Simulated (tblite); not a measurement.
C₃H₁₀GeO₂.
SMILES with atom numbers: `[CH3:1][CH2:2][O:3][CH2:4][O:5][GeH3:6]` (hydrogens: H7, H8, H9 on C1; H10, H11 on C2; H12, H13 on C4; H14, H15, H16 on Ge6)

Computed with GFN2-xTB (tblite), gas phase: L-BFGS steps from a force-field or distance-geometry start until the largest atomic force falls under 0.01 eV/Å.

Step 10: E = -587.5084 eV
```
atom  x, y, z in Å  |  force x, y, z in eV/Å
C1     -2.4040   -0.3235   -0.1154    0.043   0.058  -0.005
C2     -1.3022    0.5914   -0.6513    0.026  -0.039   0.028
O3     -0.1098    0.5574    0.1157   -0.014  -0.082  -0.066
C4      0.4359   -0.7257    0.2881   -0.041  -0.008   0.009
O5      1.5908   -0.6277    1.0180    0.030   0.036   0.009
Ge6     2.7999    0.5225    0.4529    0.066   0.009  -0.044
H7     -2.5356   -0.1479    0.9490   -0.001  -0.038   0.028
H8     -3.3460   -0.1206   -0.6151    0.022   0.089  -0.082
H9     -2.1498   -1.3674   -0.2815   -0.058  -0.003   0.028
H10    -1.6218    1.6351   -0.6018    0.017  -0.019  -0.041
H11    -1.0754    0.3325   -1.6993   -0.012  -0.001   0.073
H12    -0.2462   -1.3634    0.8592   -0.094  -0.137   0.053
H13     0.6153   -1.1816   -0.7077   -0.030  -0.017   0.044
H14     3.2045    0.0050   -0.9012    0.035   0.138  -0.060
H15     2.2711    1.9162    0.4093    0.025   0.007  -0.001
H16     3.8657    0.3066    1.4696   -0.012   0.006   0.028
```

Step 11: E = -587.5114 eV
```
atom  x, y, z in Å  |  force x, y, z in eV/Å
C1     -2.4051   -0.3219   -0.1147    0.036   0.047  -0.017
C2     -1.3027    0.5892   -0.6505    0.074  -0.008   0.015
O3     -0.1092    0.5554    0.1138   -0.004  -0.090  -0.024
C4      0.4356   -0.7278    0.2891   -0.011  -0.007   0.026
O5      1.5916   -0.6280    1.0175    0.070   0.088  -0.029
Ge6     2.8034    0.5282    0.4514    0.007  -0.105  -0.065
H7     -2.5379   -0.1504    0.9490   -0.009  -0.009   0.061
H8     -3.3427   -0.1156   -0.6183   -0.032   0.097  -0.083
H9     -2.1561   -1.3653   -0.2811   -0.029  -0.061   0.012
H10    -1.6194    1.6335   -0.6022    0.005  -0.004  -0.038
H11    -1.0752    0.3307   -1.6978   -0.023  -0.013   0.052
H12    -0.2439   -1.3664    0.8639   -0.094  -0.112   0.029
H13     0.6150   -1.1841   -0.7061   -0.035  -0.031   0.042
H14     3.2065    0.0099   -0.9077    0.024   0.160   0.000
H15     2.2701    1.9189    0.4094    0.023   0.027   0.001
H16     3.8623    0.3026    1.4730   -0.001   0.019   0.019
```

**Question.** Estimate the geometry and energy of step 12. (The exact step hangs on the optimiser's Hessian estimate; all steps are aligned on step 11, rigid shifts and turns removed.)

**Answer.** E = -587.5150 eV, largest force 0.192 eV/Å
```
atom  x, y, z in Å  |  force x, y, z in eV/Å
C1     -2.4062   -0.3193   -0.1142   -0.001   0.011  -0.021
C2     -1.3022    0.5865   -0.6491    0.093   0.023   0.002
O3     -0.1082    0.5514    0.1113    0.015  -0.070   0.045
C4      0.4350   -0.7311    0.2913    0.020  -0.027   0.044
O5      1.5939   -0.6266    1.0160    0.079   0.108  -0.063
Ge6     2.8079    0.5337    0.4483   -0.054  -0.174  -0.061
H7     -2.5411   -0.1537    0.9498   -0.018   0.026   0.065
H8     -3.3389   -0.1072   -0.6238   -0.062   0.095  -0.060
H9     -2.1647   -1.3636   -0.2804   -0.004  -0.092  -0.006
H10    -1.6161    1.6314   -0.6033    0.001   0.012  -0.028
H11    -1.0754    0.3280   -1.6951   -0.026  -0.032   0.004
H12    -0.2423   -1.3721    0.8702   -0.060  -0.055  -0.006
H13     0.6139   -1.1879   -0.7034   -0.038  -0.057   0.038
H14     3.2096    0.0191   -0.9159    0.019   0.169   0.045
H15     2.2694    1.9227    0.4094    0.030   0.029   0.003
H16     3.8579    0.2978    1.4775    0.005   0.033  -0.002
```

The energy changes by -0.0036 eV. The first-order estimate −F·Δx gives -0.0049 eV and the mean of the old and new forces, exact on a quadratic surface, -0.0036 eV. The step makes an angle of 60° with the force vector and moves no atom by more than 0.013 Å.

The cost below is that of the whole relaxation. The run took 0.62 s of wall time on one thread, Arm Neoverse V1 (aarch64) (shared host).
